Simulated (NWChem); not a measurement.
|  | SMILES | formula | geometry optimised at |
|---|---|---|---|
| A | [O]=[Mg] | MgO | PBE0/def2-SVP |
| B | C=C[SiH3] | C2H6Si | PBE0/def2-SVP |
| C | [O]=[Ca] | CaO | PBE0/def2-SVP |
| D | [Be]=[O] | BeO | PBE0/def2-SVP |

Question: Rank by lowest singlet excitation energy, lowest first, as NWChem gives it at PBE0/def2-SVPD, TDA.

Answer: A (0.64 eV), D (1.73 eV), C (1.99 eV), B (6.78 eV)
